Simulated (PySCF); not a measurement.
**Dipole moment and polarisability of `[SiH3]c1ccccn1`**

Species: C₅H₇NSi.
Cartesian coordinates in Å at the PBE0-D3(BJ)/def2-SVP level; atoms count from 1:
```
atom  x, y, z in Å
Si1    2.3264    0.0066   -0.6481
C2     0.4933    0.0192   -0.1873
C3    -0.0690   -0.8000    0.7993
C4    -1.4351   -0.7061    1.0593
C5    -2.1920    0.2012    0.3256
C6    -1.5453    0.9771   -0.6391
N7    -0.2446    0.8929   -0.8918
H8     2.9210    1.3551   -0.4115
H9     2.4894   -0.3515   -2.0878
H10    3.0477   -1.0003    0.1920
H11    0.5574   -1.5020    1.3553
H12   -1.9012   -1.3328    1.8241
H13   -3.2657    0.3113    0.4930
H14   -2.1127    1.7019   -1.2347
```

Level: PBE0/def2-SVPD (PySCF), static field, nuclei fixed, core orbitals frozen in the response. The polarisability tensor in these axes (au):

```
x   118.72  -5.35  -9.40
y    -5.35  77.40 -14.98
z    -9.40 -14.98  79.25
```

Q: Diagonalise the tensor; give its mean and Δα, where Δα² is half the sum of the squared differences of the eigenvalues.

A: Principal values 61.44, 92.99 and 120.94 au; mean 91.79 au = 13.60 Å³ = 15.13 × 10⁻⁴⁰ C²·m²/J; Δα = 51.56 au (56 % of the mean).

Q: What is the dipole moment, and where does it point?

A: (-1.66, -1.10, 1.56) D, 2.53 D in size, pointing from the negative to the positive side. Measured along this direction, the outermost atoms are H9 and H8 at the negative end and H12 at the positive end.

Q: Find the Langevin capture rate constant for O2+ (31.990 u) meeting this molecule (109.035 u), k = 2.342 × 10⁻⁹ cm³/s × √(α in Å³ / reduced mass in u).

A: The reduced mass is 24.73 u, so k = 1.74 × 10⁻⁹ cm³/s. The formula leaves out the permanent dipole, which adds to the capture rate.

Q: Traceless (Buckingham) quadrupole moment about the centre of nuclear charge: eigenvalues?

A: -5.46, -0.24, 5.69 D·Å. The values depend on the origin, since the dipole doesn't vanish. The electronic extent ⟨r²⟩ about the same centre is 966 bohr², a root-mean-square distance of 2.16 Å for the 58 electrons.

Q: Sum over states: ᾱ = Σ f/ω², ω in Eh. What share falls to these 10 lowest TDDFT singlets (eV, f)? 4.46, 0.0039; 4.86, 0.0000; 5.44, 0.0714; 6.17, 0.1019; 6.74, 0.0008; 6.83, 0.0035; 7.01, 0.2311; 7.16, 0.0032; 7.17, 0.6078; 7.21, 0.0024.

A: They add up to 16.29 au, 17.7 % of the 91.79 au; the largest single term is 8.75 au, from the state at 7.17 eV. Terms in order: 0.14, 0.00, 1.78, 1.98, 0.01, 0.06, 3.48, 0.05, 8.75, 0.03 au. Higher excitations give the rest. The strengths listed sum to 1.026.

Q: What would n − 1 = 2πNα be for an ideal gas of these molecules at 273.15 K and 1 atm, electronic part alone?

A: N = p/kT = 2.6868 × 10¹⁹ cm⁻³, so n − 1 = 2π × N × 13.60 × 10⁻²⁴ cm³ = 2296 × 10⁻⁶ at long wavelengths, for an ideal gas.

Isolated species at its PBE0-D3(BJ)/def2-SVP geometry, gas phase.

Run time: the TDDFT PBE0/def2-SVPD run behind this (14 atoms in its input) needed 3.2 min on one thread (processor not recorded).
